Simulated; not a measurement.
Program: an electronic-structure code. Geometries: PBE0-D4/def2-TZVP. ΔE: electronic, gas phase. CCSD(T)/CBS adds triple-zeta CCSD(T) − MP2 to the extrapolated MP2 energy (def2 sets, frozen cores). This one scheme is used for every species. Functionals use def2-TZVPP. B3LYP here is the variant with VWN-RPA as its local correlation; programs differ in this. Each species was taken in one conformer, which may not be the lowest.

Reaction (ligand exchange at a B–C bond): `C[SiH2][B](C)[AlH2]` + NH₃ → `C[SiH2][B](N)[AlH2]` + CH₄

| level | ΔE (kJ/mol) | difference from CCSD(T)/CBS |
| --- | --- | --- |
| PBE-D4 | -142.0 | -0.4 |
| r2SCAN-D4 | -141.5 | 0.1 |
| PBE0-D4 | -140.9 | 0.7 |
| B3LYP-D4 | -145.8 | -4.2 |
| PBE | -143.1 | -1.5 |
| PBE0 | -142.0 | -0.4 |
| MP2/def2-TZVPP | -147.3 | -5.7 |
| HF/def2-QZVPP | -140.4 | 1.2 |
| HF/CBS(def2) | -140.3 | 1.3 |
| MP2/CBS(def2) | -144.3 | -2.7 |
| CCSD(T)/CBS | -141.6 | 0 |

Largest T1 diagnostic among the species: 0.013.

In def2-TZVPP, CCSD(T) changes the Hartree–Fock value by −3.5 kJ/mol (the triples alone add −2.0 kJ/mol) and MP2 changes it by −6.3 kJ/mol.

CCSD(T)/CBS has its own doubt, a few kJ/mol and more with outer-core shells, so smaller differences from it don't rank the levels.

Wall times of runs on species here (4 to 15 atoms): PBE-D4/def2-TZVPP single point (4 runs), 0.3 to 4 s each; CCSD(T)/def2-TZVPP single point (4 runs), 0.55 s to 18 min each. They ran on 2 to 4 threads of various AMD EPYC and Arm Neoverse processors (where recorded). Some hosts were shared, so the times are rough. The program was a development build.
